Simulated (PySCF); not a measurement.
C3H11NOSi: core ionisation energies

Compound: C3H11NOSi.
Geometry (PBE0-D3(BJ)/def2-SVP, Å), atoms numbered from 1 in this order:
```xyz
17
C3H11NOSi angstrom
C     -1.327   -0.696    0.875
N     -0.647    0.268    0.052
C     -1.459    1.403   -0.314
Si     0.828   -0.021   -0.817
C      1.708   -1.490   -0.068
O      1.749    1.374   -0.786
H     -0.654   -1.515    1.164
H     -2.206   -1.148    0.370
H     -1.698   -0.230    1.808
H     -0.867    2.125   -0.897
H     -2.345    1.121   -0.917
H     -1.832    1.933    0.584
H      0.635   -0.233   -2.283
H      1.840   -1.385    1.020
H      2.707   -1.577   -0.523
H      1.172   -2.433   -0.261
H      1.870    1.754    0.089
```

Method: PySCF, delta-SCF UKS SCAN, pcX-2 on the ionised atom, pcseg-1 elsewhere, spin-free X2C. Vertical ΔSCF values, vacuum level as zero.

Give the core binding energies atom by atom.

```
atom(s)             environment     level  binding energy (eV)  2p1/2 (eV)  above the level's lowest (eV)  count
    Si4    oxygen-bound silicon     Si 1s              1846.85           –                           0.00      1
     O6          silanol oxygen      O 1s               538.07           –                           0.00      1
     N2  silicon-bound nitrogen      N 1s               404.16           –                           0.00      1
  C1/C3         N-methyl carbon      C 1s               291.49           –                          +1.37      2
     C5        Si-methyl carbon      C 1s               290.12           –                           0.00      1
    Si4    oxygen-bound silicon  Si 2p3/2               106.84      107.46                           0.00      1
```

The listed C 1s values span 1.37 eV, from C5 (bonded to 3 H and Si) to C1/C3 (bonded to N and 3 H). Summing the Pauling electronegativity differences to the bonded atoms, each weighted by its formal bond order, gives -1.70 for the lowest site and -0.56 for the highest.

Which photon energy gives electrons from C 1s of C1/C3 a kinetic energy of 20 eV, and what is their de Broglie wavelength?

hν = 291.49 + 20 = 311.49 eV, recoil neglected; λ = 12.264 Å/√(E/eV) = 2.74 Å.

One atom of each set of topologically equivalent atoms was ionised and stands for the set; in this conformer not all members are related by symmetry, and their own values weren't computed. For 2p shells one spin-free hole was relaxed; a mean-field spin–orbit operator and the ground-state splitting of the three 2p orbitals were then diagonalised within the shell. The shell's mean is (2 × 2p3/2 + 2p1/2)/3, and the degeneracies 2j + 1 give areas of 2:1. 2p1/2 minus 2p3/2 (ligand field included): Si 0.62 eV. Isolated species at its PBE0-D3(BJ)/def2-SVP geometry (one conformer only).

Cost: the PySCF run behind this (17 atoms in its input) took 72 s (wall time) on one thread (processor not recorded).
